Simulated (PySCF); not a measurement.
C2H10Al2O2, neutral, multiplicity 1. Atoms are numbered in the order given.

```xyz
16

Al     0.0000     0.0000     1.4258
Al     0.0000     0.0000    -1.4258
O     -1.1984    -0.1654     0.0000
C     -2.6078     0.0198     0.0000
H     -2.9157     0.5880     0.8922
H     -3.1222    -0.9545     0.0000
H     -2.9157     0.5880    -0.8922
H     -0.3064     1.3490     2.2025
H      0.3064    -1.3490     2.2025
O      1.1984     0.1654     0.0000
C      2.6078    -0.0198     0.0000
H      2.9157    -0.5880    -0.8922
H      2.9157    -0.5880     0.8922
H      3.1222     0.9545     0.0000
H     -0.3064     1.3490    -2.2025
H      0.3064    -1.3490    -2.2025
```
Charge 0, spin multiplicity 1.

Geometry: B3LYP-D3(BJ)/def2-SVP. The isomer is the one that the SMILES or the coordinates give; other isomers of the formula were not compared.

All values below come from B3LYP-D3(BJ)/def2-SVP (PySCF 2.14.0).

Frequencies are harmonic and unscaled.

```tsv
mode	ν (cm⁻¹)	IR (km/mol)	moving atoms (share of kinetic energy)
1	55	0.0	H 100 %
2	56	0.0	H 96 %
3	60	7.4	C 48 %, H 29 %, Al 20 %
4	96	0.0	O 56 %, H 33 %, C 11 %
5	149	2.4	O 49 %, H 34 %, Al 15 %
6	170	1.7	C 47 %, H 30 %, Al 17 %
7	213	0.0	Al 34 %, H 30 %, C 26 %, O 10 %
8	341	0.0	Al 41 %, O 25 %, C 24 %, H 10 %
9	407	0.0	H 100 %
10	445	0.6	Al 35 %, H 25 %, C 21 %, O 19 %
11	454	0.0	H 78 %, O 18 %
12	479	0.0	O 43 %, Al 35 %, H 21 %
13	507	0.0	Al 49 %, C 21 %, O 17 %, H 12 %
14	531	0.0	H 77 %, Al 17 %
15	609	230.2	H 70 %, Al 15 %, O 15 %
16	637	289.3	O 60 %, Al 33 %
17	694	0.0	H 78 %, O 20 %
18	754	699.2	H 78 %, Al 19 %
19	788	517.1	H 96 %
20	810	0.0	H 92 %
21	1106	554.4	O 52 %, C 44 %
22	1155	0.0	O 55 %, C 36 %, H 10 %
23	1180	8.2	H 76 %, C 19 %
24	1181	0.0	H 71 %, C 20 %, O 10 %
25	1208	0.0	H 73 %, C 19 %
26	1209	10.9	H 73 %, C 19 %
27	1472	6.0	H 93 %
28	1473	0.0	H 94 %
29	1479	8.1	H 92 %
30	1480	12.3	H 97 %
31	1480	0.0	H 97 %
32	1481	0.0	H 91 %, C 8 %
33	1917	0.0	H 95 %
34	1921	232.1	H 99 %
35	1921	579.6	H 95 %
36	1931	0.0	H 98 %
37	3021	103.8	H 98 %
38	3022	0.0	H 98 %
39	3113	33.3	H 90 %, C 10 %
40	3113	4.3	H 90 %, C 10 %
41	3114	0.0	H 90 %, C 10 %
42	3114	29.5	H 90 %, C 10 %
```
